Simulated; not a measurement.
A set of 12 reactions (ligand exchange), with CCSD(T)/CBS values in kJ/mol:

| reaction | ΔE |
| --- | --- |
| `C[SiH](O)Cl` + H–F → `C[SiH](O)F` + HCl | -43.2 |
| `C[CH](S)[Zn][F]` + HCl → `[F][Zn][Cl]` + `CCS` | -149.0 |
| `[SiH3]S[SiH]1CO1` + `C[SiH2][TeH]` → `C[SiH2][Te][SiH3]` + `S[SiH]1CO1` | -4.1 |
| `NC[NH][AlH2]` + `NCS` → `[AlH2][NH]CS` + `NCN` | -7.2 |
| `N[SiH2][Al]([OH])[Cl]` + HCl → `[OH][Al]([Cl])[Cl]` + `N[SiH3]` | -156.5 |
| `[SiH3]OBS` + `C#CO` → `C#CO[SiH3]` + `OBS` | -6.2 |
| `F[SiH](F)/C=C\[SiH3]` + `N[SiH](O)O` → `O[SiH](O)N[SiH](F)F` + `C=C[SiH3]` | -86.3 |
| `C[NH][GeH2][OH]` + H–F → `C[NH][GeH2][F]` + H₂O | -38.1 |
| `CO[SiH]([SiH3])S` + H–F → `CO[SiH](F)S` + SiH₄ | -146.2 |
| `[OH][Ge][SH]` + HCl → `[OH][Ge][Cl]` + H₂S | -34.4 |
| `O[B](F)[GeH2][SiH3]` + `[OH][In]([F])[F]` → `[F][In]([F])[O][SiH3]` + `O[B](F)[GeH3]` | -74.2 |
| `CC[Si]O[SiH3]` + CH₃SH → `CS[Si]O[SiH3]` + `CC` | -123.2 |

Calculated with an electronic-structure code (gas phase, PBE0-D4/def2-TZVP geometries, no zero-point term in ΔE). CBS: MP2 limit from def2 TZ/QZ plus the TZ coupled-cluster correction, frozen cores. This one scheme is used for every species. DFT in def2-TZVPP. Elements past krypton have def2 core potentials. For Ge, In, Te outer-core shells are correlated without core-valence functions, which leaves a few kJ/mol of doubt a bond. Scalar relativity is left out up to krypton. One conformer a species, not always the lowest.

Task: Give the mean, mean absolute and largest difference (level minus CCSD(T)/CBS, kJ/mol) for: PBE-D4, r2SCAN-D4, PBE0-D4, ωB97M-V, B2PLYP, PBE0, HF/def2-TZVPP, SCS-MP2/def2-TZVPP, CCSD/def2-TZVPP, CCSD(T)/def2-TZVPP, HF/def2-QZVPP, MP2/def2-QZVPP, MP2/CBS(def2), CCSD/CBS(def2). (Best estimate.)

Result: Computed: 
```csv
level,mean,mean absolute,largest
PBE-D4,8.0,10.5,26.2
r2SCAN-D4,-0.4,3.6,-10.7
PBE0-D4,4.5,6.1,16.6
ωB97M-V,-1.5,2.9,-9.6
B2PLYP,-3.2,4.2,-12.4
PBE0,2.8,5.0,15.3
HF/def2-TZVPP,-14.7,16.1,-43.5
SCS-MP2/def2-TZVPP,-3.1,4.3,-12.6
CCSD/def2-TZVPP,-1.5,2.9,-7.9
CCSD(T)/def2-TZVPP,0.4,2.2,7.3
HF/def2-QZVPP,-15.9,17.5,-48.3
MP2/def2-QZVPP,-1.6,3.5,-10.3
MP2/CBS(def2),-1.4,3.4,-10.9
CCSD/CBS(def2),-1.9,2.6,-6.9
```

The largest T1 diagnostic in the set is 0.018, for `[OH][In]([F])[F]` (customary mark 0.02).

CCSD(T)/CBS is a level of theory with its own doubt, and the functionals carry their triple-zeta basis error, so these figures describe this set and don't rank the functionals.

Wall times of runs on species here (2 to 13 atoms): PBE-D4/def2-TZVPP single point (43 runs), 0.2 to 14 s each on 2 to 4 threads, plus one NVIDIA H100 GPU for 2 of the runs; B97M-V/def2-TZVPP single point (36 runs), 0.45 to 26 s each on 2 to 4 threads; MP2/def2-QZVPP single point (30 runs), 3.5 to 96 s each on 2 to 4 threads, plus one NVIDIA H100 GPU for 2 of the runs; PBE0-D4/def2-TZVP vibrational analysis (36 runs), 0.8 s to 10 min each on 2 to 4 threads. They ran on various AMD EPYC, Arm Neoverse and Intel Xeon processors (where recorded). Some hosts and some GPUs were shared with other jobs. The program was a development build.
